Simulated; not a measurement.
Reactions of C$_{4}$H$_{3}$F$_{5}$ (`FCC(F)=CC(F)(F)F`).

Gas-phase electronic energies from the program, PBE0-D4/def2-TZVP geometries. CCSD(T)/CBS is the MP2 limit (def2-TZVPP, def2-QZVPP) plus CCSD(T) − MP2 in def2-TZVPP, frozen cores. This one scheme is used for every species, atoms too. Double bonds are as drawn, so ΔE can hold a change between cis and trans. Functionals use def2-TZVPP. No spin–orbit coupling; open shells (•) take unrestricted orbitals. Spin–orbit coupling would lower the free atoms: a little for C, F. def2 core potentials past Kr. Bonds to Se, Sn are less sure, by a few kJ/mol each and by 10 to 20 or more in all where they break to atoms, as the def2 sets lack core-valence functions. Scalar relativity is left out up to krypton. Each species was taken in one conformer, which may not be the lowest.

```json
{"reaction": "`FC/C(F)=C\\C(F)(F)F` + H–F → `F/C=C(\\F)CF` + `FC(F)F`", "PBE-D4 (kcal/mol)": "13.5", "HF/CBS(def2) (kcal/mol)": "8.6", "CCSD(T)/CBS(def2) (kcal/mol)": "16.4"}
{"reaction": "`FC/C(F)=C\\C(F)(F)F` + `CCN` → `CCNCF` + `F/C=C/C(F)(F)F`", "PBE-D4 (kcal/mol)": "-3.0", "HF/CBS(def2) (kcal/mol)": "-4.1", "CCSD(T)/CBS(def2) (kcal/mol)": "-2.9"}
{"reaction": "`FC/C(F)=C\\C(F)(F)F` + H₂ → `C=C(F)CF` + `FC(F)F`", "PBE-D4 (kcal/mol)": "-12.5", "HF/CBS(def2) (kcal/mol)": "-21.4", "CCSD(T)/CBS(def2) (kcal/mol)": "-14.2"}
{"reaction": "`FC/C(F)=C\\C(F)(F)F` + `CCO` → `CCOC(F)(F)F` + `C=C(F)CF`", "PBE-D4 (kcal/mol)": "-5.7", "HF/CBS(def2) (kcal/mol)": "-12.6", "CCSD(T)/CBS(def2) (kcal/mol)": "-7.1"}
{"reaction": "`FC/C(F)=C\\C(F)(F)F` + `[OH][SnH]([F])[F]` → `[F][SnH]([F])[O]C(F)(F)F` + `C=C(F)CF`", "PBE-D4 (kcal/mol)": "-1.4", "HF/CBS(def2) (kcal/mol)": "-8.9", "CCSD(T)/CBS(def2) (kcal/mol)": "-2.6"}
{"reaction": "`FC/C(F)=C\\C(F)(F)F` → `F/C=C/C(F)(F)F` + `[CH]F`", "PBE-D4 (kcal/mol)": "92.0", "HF/CBS(def2) (kcal/mol)": "75.7", "CCSD(T)/CBS(def2) (kcal/mol)": "87.6"}
{"reaction": "`FC/C(F)=C\\C(F)(F)F` → 4 C• + 5 F• + 3 H•", "PBE-D4 (kcal/mol)": "1270.8", "HF/CBS(def2) (kcal/mol)": "843.0", "CCSD(T)/CBS(def2) (kcal/mol)": "1210.2"}
{"reaction": "`FC/C(F)=C\\C(F)(F)F` → `F/C=C(\\F)CF` + `F[C]F`", "PBE-D4 (kcal/mol)": "75.4", "HF/CBS(def2) (kcal/mol)": "66.0", "CCSD(T)/CBS(def2) (kcal/mol)": "74.7"}
{"reaction": "`FC/C(F)=C\\C(F)(F)F` + H₂ → `F/C=C/C(F)(F)F` + `CF`", "PBE-D4 (kcal/mol)": "-10.8", "HF/CBS(def2) (kcal/mol)": "-18.9", "CCSD(T)/CBS(def2) (kcal/mol)": "-12.4"}
{"reaction": "`FC/C(F)=C\\C(F)(F)F` + `OC[SeH]` → `OC[Se]CF` + `F/C=C/C(F)(F)F`", "PBE-D4 (kcal/mol)": "-1.5", "HF/CBS(def2) (kcal/mol)": "0.2", "CCSD(T)/CBS(def2) (kcal/mol)": "-1.1"}
```

Largest T1 diagnostic: 0.018, for `[CH]F`.

Wall-clock times of runs on species here (2 to 13 atoms): PBE-D4/def2-TZVPP single point (18 runs), 0.1 to 12 s each on 2 to 4 threads, plus one NVIDIA H100 GPU for 3 of the runs; PBE0-D4/def2-TZVP relaxation (18 runs), 0.15 s to 3.1 min each on 2 to 4 threads, plus one NVIDIA H100 GPU for 4 of the runs; MP2/def2-QZVPP single point (12 runs), 2.9 to 40 s each on 2 to 4 threads, plus one NVIDIA H100 GPU for 4 of the runs; PBE0-D4/def2-TZVP vibrational analysis (16 runs), 0.15 s to 2.2 min each on 2 to 4 threads, plus one NVIDIA H100 GPU for 3 of the runs. They ran on various AMD EPYC, Arm Neoverse and Intel Xeon processors (where recorded). Some hosts and some GPUs were shared, and the program was a development build.
